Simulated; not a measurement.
A geometry optimisation was started from the structure below. CBr3, start shape: trigonal planar.

```xyz
4

C      0.0000     0.0000     0.0000
Br     1.9461     0.0000     0.0000
Br    -0.9730     1.6853     0.0000
Br    -0.9730    -1.6853     0.0000
```
Charge 0, spin multiplicity 2.

Method: PBE0-D3(BJ)/def2-TZVP, unrestricted as run.

After 4 energy evaluations the energy has fallen by 7.18 kcal/mol and the intended bonds are there, in a shape that is trigonal planar. The end point (D3h): first-order saddle, 205i cm⁻¹. The lowest imaginary mode moves mainly C1. The symmetry of the start probably held the run here.
Followed downhill from there, the structure relaxes by a further 0.77 kcal/mol and now the bonds are those of the previous point, in a shape that is pyramidal, angles summing to 353° (now against before: another conformation or arrangement). The end point (C3v): minimum.

Final geometry:
Bond lengths (Å): C1–Br2 1.862, C1–Br3 1.862, C1–Br4 1.862; angles (°): Br2–C1–Br3 117.7, Br2–C1–Br4 117.7, Br3–C1–Br4 117.7.

At the end point <S²> = 0.76. Bonds are judged by distance (1.2 times the sum of covalent radii, 1.32 for bridging hydrogen, 1.5 where pieces are held stiffly; atoms across a flat four-ring of two O, N, S or halogen bridges, and doubly bridged s-block atoms, are not joined).
